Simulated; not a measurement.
Pu92+, configuration [He].

Method: Dirac Kohn-Sham, BLYP, spin-unpolarised, spherical densities, finite nucleus; Fermi nuclear charge, rms radius 5.8948 fm; computed with a radial shooting solver on a logarithmic mesh with Libxc functionals.

Energy parts (hartree):
| part | energy |
|---|---|
| total | -10139.0381 |
| kinetic | 13797.5973 |
| electron-nucleus | -24008.3302 |
| Hartree | 146.1724 |
| exchange-correlation | -74.4776 |

Orbitals (lengths in bohr, moments of r in powers of bohr):
orbital  occ.  eigenvalue (hartree)      <r>  <1/r>
1s1/2       2             -5006.193  0.01316  127.8

The highest occupied level is 1s1/2 at -136225 eV. For comparison, the ionisation energy in NIST's Atomic Spectra Database is 136305 eV (theoretical). In exact Kohn-Sham theory the highest level is minus the ionisation energy; the functional's error, spin-orbit coupling or QED terms that a run lacks, the filling of open shells and the uncertainty of a tabulated value can all part the two. The electron density at the nucleus is 5.801e+06 e/bohr^3. Summed over all electrons, <r^2> = 0.0004875 bohr^2, which gives a Langevin (diamagnetic) susceptibility term of -0.000386 x 10^-6 cm^3/mol.

The run behind this took 0.02 s on one thread (processor not recorded).
